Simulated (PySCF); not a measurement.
Finite-field polarisability of Te²⁺ (tellurium, charge +2)

[Kr] 4d10 5s2 5p2, high-spin 3P determinant. All numbers are calculated (PySCF 2.14, scalar relativity through the core potential, in def2-TZVPPD with the def2 core potential (28 electrons) (7s6p4d2f, 59 functions)). Frozen: 4s2 4p6 4d10. Energy changes in a uniform field (μhartree):

```tsv
axis	F (au)	HF	MP2	CCSD	CCSD(T)
x	0.0036	-101.069	-98.985	-98.734	-98.647
x	0.0072	-404.282	-395.950	-394.946	-394.598
y	0.0036	-100.386	-98.854	-98.647	-98.579
y	0.0072	-401.598	-395.468	-394.638	-394.364
```

By symmetry the remaining axis equals y.

**Question.** Derive α along x at CCSD(T) from the two fields.

**Answer.** With ΔE = −αF²/2 − γF⁴/24, α = −(16 ΔE(F) − ΔE(2F))/(6F²) = 15.22 bohr³.

**Question.** And the mean polarisability at each level?

**Answer.** The components xx, yy, zz at CCSD(T) are 15.22, 15.21, 15.21, the third axis being equal by symmetry to one of the two computed. Means: HF 15.53, MP2 15.26, CCSD 15.23, CCSD(T) 15.22 bohr³.

The PySCF run behind this took 11 s of wall time on one thread of Arm Neoverse V2. The host was shared with other jobs, which can slow a run. Work shared with other runs, such as the integrals, isn't counted.
